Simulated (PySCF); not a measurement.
AsF$_{3}$, charge +2, triplet, at a GFN2-xTB geometry of the parent state (a state made from the parent by changing its charge; the spin is typed, not shown lowest); PBE/cc-pVDZ (PySCF).

PySCF was given this input:
```python
from pyscf import gto, scf, dft

mol = gto.M(
    atom='''
F    -1.75854617   -0.86921053    0.20925575
As    0.07555063   -0.21534643    0.07876260
F     1.94209977    0.34601691   -0.01789853
F    -0.46057259    1.31279719   -0.48015343
''',
    basis='cc-pvdz',
    charge=2,
    spin=2,
    verbose=4,
)

mf = dft.UKS(mol)
mf.xc = 'pbe'
mf.kernel()
```

**Question.** Write the output that PySCF gives for this input, abridged.

**Answer.** 
```
PySCF version 2.14.0

[INPUT] verbose = 4
[INPUT] num. atoms = 4
[INPUT] num. electrons = 58
[INPUT] charge = 2
[INPUT] spin (= nelec alpha-beta = 2S) = 2
[INPUT] symmetry False subgroup None
[INPUT] Mole.unit = angstrom
[INPUT] Symbol           X                Y                Z      unit          X                Y                Z       unit  Magmom
[INPUT]  1 F     -1.758546170000  -0.869210530000   0.209255750000 AA   -3.323170638703  -1.642569846288   0.395436057490 Bohr   0.0
[INPUT]  2 As     0.075550630000  -0.215346430000   0.078762600000 AA    0.142769999238  -0.406945774603   0.148839742859 Bohr   0.0
[INPUT]  3 F      1.942099770000   0.346016910000  -0.017898530000 AA    3.670036671881   0.653877194368  -0.033823319732 Bohr   0.0
[INPUT]  4 F     -0.460572590000   1.312797190000  -0.480153430000 AA   -0.870356055582   2.480827146199  -0.907358480471 Bohr   0.0

nuclear repulsion = 296.378750604801
number of shells = 21
number of NR pGTOs = 155
number of NR cGTOs = 69
basis = cc-pvdz
ecp = {}

******** <class 'pyscf.dft.uks.UKS'> ********
method = UKS
initial guess = minao
damping factor = 0
level_shift factor = 0
DIIS = <class 'pyscf.scf.diis.CDIIS'>
diis_start_cycle = 1
diis_space = 8
diis_damp = 0
SCF conv_tol = 1e-09
SCF conv_tol_grad = None
SCF max_cycles = 50
direct_scf = True
direct_scf_tol = 1e-13
number electrons alpha = 30  beta = 28
XC library pyscf.dft.libxc version 7.1.2
    S. Lehtola, C. Steigemann, M. J. T. Oliveira, and M. A. L. Marques,  SoftwareX 7, 1–5 (2018)
XC functionals = pbe
    J. P. Perdew, K. Burke, and M. Ernzerhof,  Phys. Rev. Lett. 77, 3865 (1996)
    J. P. Perdew, K. Burke, and M. Ernzerhof,  Phys. Rev. Lett. 78, 1396 (1997)
    J. P. Perdew, K. Burke, and M. Ernzerhof,  Phys. Rev. Lett. 77, 3865 (1996)
    J. P. Perdew, K. Burke, and M. Ernzerhof,  Phys. Rev. Lett. 78, 1396 (1997)
radial grids:
    Treutler-Ahlrichs [JCP 102, 346 (1995); DOI:10.1063/1.469408] (M4) radial grids

becke partition: Becke, JCP 88, 2547 (1988); DOI:10.1063/1.454033
pruning grids: <function nwchem_prune>
grids dens level: 3
symmetrized grids: False
atomic radii adjust function: <function treutler_atomic_radii_adjust>
small_rho_cutoff = 0
Set gradient conv threshold to 3.16228e-05
tot grids = 63216
init E= -2534.15361749314

cycle= 1 E= -2533.41814858752  delta_E= 0.735  |g|= 0.555  |ddm|= 1.42
cycle= 2 E= -2531.77981164765  delta_E= 1.64  |g|= 1.99  |ddm|= 1.91
cycle= 3 E= -2533.5105827341  delta_E= -1.73  |g|= 0.463  |ddm|=  1.4
cycle= 4 E= -2533.21226412193  delta_E= 0.298  |g|= 0.944  |ddm|= 0.948
cycle= 5 E= -2533.59354267733  delta_E= -0.381  |g|= 0.187  |ddm|= 0.744
cycle= 6 E= -2533.34442667956  delta_E= 0.249  |g|=  0.7  |ddm|= 0.748
cycle= 7 E= -2533.60551572243  delta_E= -0.261  |g|= 0.0973  |ddm|=  0.7
cycle= 8 E= -2533.60778032094  delta_E= -0.00226  |g|= 0.0667  |ddm|= 0.0428
cycle= 9 E= -2533.60979104978  delta_E= -0.00201  |g|= 0.0146  |ddm|= 0.073
cycle= 10 E= -2533.60957165277  delta_E= 0.000219  |g|= 0.026  |ddm|= 0.034
cycle= 11 E= -2533.60987598433  delta_E= -0.000304  |g|= 0.00648  |ddm|= 0.018
cycle= 12 E= -2533.60988121509  delta_E= -5.23e-06  |g|= 0.00546  |ddm|= 0.00107
cycle= 13 E= -2533.60989432115  delta_E= -1.31e-05  |g|= 0.00157  |ddm|= 0.00357
cycle= 14 E= -2533.60989482235  delta_E= -5.01e-07  |g|= 0.00117  |ddm|= 0.000334
cycle= 15 E= -2533.60989534982  delta_E= -5.27e-07  |g|= 0.00051  |ddm|= 0.000568
cycle= 16 E= -2533.60989547163  delta_E= -1.22e-07  |g|= 5.03e-05  |ddm|= 0.00039
cycle= 17 E= -2533.60989547278  delta_E= -1.15e-09  |g|= 1e-05  |ddm|= 3.2e-05
cycle= 18 E= -2533.60989547279  delta_E= -1.36e-11  |g|= 8.29e-06  |ddm|= 4.96e-06
Extra cycle  E= -2533.60989541133  delta_E= 6.15e-08  |g|= 0.000363  |ddm|= 0.00032
SCF not converged.
SCF energy = -2533.60989541133 after 50 cycles  <S^2> = 2.007905  2S+1 = 3.0052654
```

Convergence was not reached.
